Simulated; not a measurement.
Species: Lr III. Configuration: [Rn] 5f14 7s1. All-electron calculation, Dirac Kohn-Sham, BLYP, spin-unpolarised, spherical densities, point nucleus. Program: a radial shooting solver on a logarithmic mesh with Libxc functionals.

Normalised radial functions P(r) = r R(r) (large component), r in bohr:

```
   r/bohr * 5f7/2, o 7s1/2 (the largest magnitude, 1.08, reaches the edge; | marks zero, & curves that meet)
 0.001064                             *o
 0.001249                             *o
 0.001453                             *o
 0.001706                             *o
 0.001986                             *o
  0.00233                             *o
 0.002713                             *o
 0.003183                             *o
 0.003736                             *o
 0.004349                             *o
 0.005104                             *o
 0.005942                             *o
 0.006973                             *o
 0.008182                             *o
 0.009526                             *o
  0.01118                             &
  0.01301                             &
  0.01527                            o*
  0.01792                            o*
  0.02086                           o *
  0.02448                           o *
   0.0285                           o *
  0.03345                           o *
  0.03894                           o |*
  0.04569                            o|*
  0.05362                             o *
  0.06243                             |o*
  0.07326                             | o *
  0.08528                             |  o *
   0.1001                             |  o   *
   0.1174                             | o      *
   0.1367                             o           *
   0.1604                           o |            *
   0.1868                         o   |             *
   0.2192                         o   |             *
   0.2552                           o |           *
   0.2995                             o      *
   0.3514                             *  o
   0.4091                      *      |    o
   0.4801              *              |    o
   0.5589        *                    | o
   0.6559   *                       o |
   0.7697  *                    o     |
    0.896   *                 o       |
    1.052      *              o       |
    1.224          *              o   |
    1.437              *              |o
    1.686                  *          |      o
    1.962                     *       |           o
    2.303                        *    |               o
    2.681                          *  |                o
    3.146                           * |               o
    3.663                            *|            o
    4.298                             *        o
    5.044                             *     o
    5.872                             *  o
    6.891                             *o
    8.022                             &
    9.414                             &
```

5f7/2: eigenvalue -26.461 eV, 1 radial node at r = 0.353 bohr, <r> = 1.01 bohr, 90 % of the charge inside 1.61 bohr. 7s1/2: eigenvalue -18.382 eV, 6 radial nodes at r = 0.0123, 0.0523, 0.135, 0.293, 0.609, 1.40 bohr, <r> = 2.99 bohr, 90 % of the charge inside 4.28 bohr.

Timing: the calculation behind this took 0.24 s of wall time on one thread (processor not recorded).
